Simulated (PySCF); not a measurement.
## Peak assignment

Geometry:
```tsv
atom	x (Å)	y (Å)	z (Å)
C1	-2.802	-1.709	0.216
C2	-2.032	-0.617	0.281
C3	-0.621	-0.676	0.159
C4	0.584	-0.629	0.067
Si5	2.428	-0.585	-0.077
C6	2.972	1.226	0.087
C7	-2.613	0.723	0.484
N8	-2.012	1.824	0.562
H9	-3.873	-1.640	0.311
H10	-2.384	-2.690	0.070
H11	2.987	-1.402	1.007
H12	2.791	-1.126	-1.393
H13	4.052	1.318	0.009
H14	2.533	1.845	-0.691
H15	2.676	1.645	1.045
H16	-3.696	0.748	0.574
H17	-0.996	1.757	0.472
```

PySCF 2.14.0 with density-fitted response routines calculation with structure optimised with GFN2-xTB and PBE0/pcSseg-1 with gauge-including orbitals; a single conformation, averaged over atoms made equivalent by symmetry, fast rotation or ring inversion, relativity neglected, in vacuum.

δ = σ(ref) − σ, references computed at the same level: 13C (186.93 ppm), 1H (31.72 ppm) vs TMS.

Q: Assign these signals to the numbered atoms. 13C{1H} NMR (computed): δ 168.5, 139.0, 135.0, 108.5, 105.8, -4.5.

A: 
168.5 → C7, carbon bonded to C, N, H
139.0 → C1, carbon bonded to C, 2 H
135.0 → C2, carbon bonded to 3 C
108.5 → C3, carbon bonded to 2 C
105.8 → C4, carbon bonded to C, Si
-4.5 → C6, carbon bonded to Si, 3 H

Q: Assign these signals to the numbered atoms. 1H NMR (400 MHz, computed): δ 11.53 (br s, 1H), 7.95 (s, 1H), 6.35 (br s, 1H), 6.03 (br s, 1H), 4.62 (q, 2H), 0.45 (t, 3H).

A: 
11.53 → H17, hydrogen on a nitrogen bonded to C
7.95 → H16, hydrogen on a carbon bonded to C, N
6.35 → H10, hydrogen on a carbon bonded to C
6.03 → H9, hydrogen on a carbon bonded to C
4.62 → H11/H12, hydrogen on a silicon bonded to 2 C
0.45 → H13/H14/H15, hydrogen on a carbon bonded to Si

OH/NH shifts are gas-phase values; hydrogen bonding in solution moves them, usually downfield. Shifts are as computed. Against solution values, carbons near 30 ppm lie about +3 ppm off and those near 130 ppm about +5 ppm. Of 1211 compounds with measured shifts, 218 miss one by over three times the rms of a fit or turn the order of signals round; such compounds aren't used in these exercises. No couplings were computed; multiplicities are counted from neighbouring protons, with m where these are inequivalent, close in shift, in a saturated or five-membered ring or joined by F or P, and br s for small geminal =CH2 splittings.

Time and hardware: the PBE0/pcSseg-1 NMR shielding run behind this (17 atoms in its input) took 90 s (wall time) on one thread of Intel Xeon at 2.5 GHz, with a peak memory of 0.83 GiB. The host was shared with other jobs.
